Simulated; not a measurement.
The fluorine ion F2+, 7 electrons, occupied as [He] 2s2 2p3.

All-electron calculation, scalar-relativistic Kohn-Sham, r2SCAN, spin-polarised, spherical densities, finite nucleus; open shells are filled with parallel spins first; meta-GGA in the generalised Kohn-Sham scheme; Fermi nuclear charge, rms radius 2.8976 fm. Program: a radial shooting solver on a logarithmic mesh with Libxc functionals.

Energy parts (eV):
part                     energy
total                 -2663.821
kinetic                2663.948
electron-nucleus      -6101.044
Hartree                1029.068
exchange-correlation   -255.794

Orbitals (lengths in bohr, moments of r in powers of bohr):
orbital  occ.  eigenvalue (eV)    <r^2>     <r>
1s up       1        -717.1353  0.04208  0.1765
1s down     1        -713.3908  0.04145  0.1753
2s up       1         -72.9000   0.9732  0.9044
2s down     1         -63.4505    1.062  0.9429
2p up       3         -52.8092   0.9585  0.8764
2p down     0         -42.8469    1.115  0.9416

The highest occupied level is 2p up at -52.809 eV. The density falls to 0.001 e/bohr^3 at r = 2.43 bohr. Summed over all electrons, <r^2> = 4.995 bohr^2, which gives a Langevin (diamagnetic) susceptibility term of -3.96 x 10^-6 cm^3/mol.

Time and hardware: the calculation behind this took 0.13 s of wall time on one thread (processor not recorded).
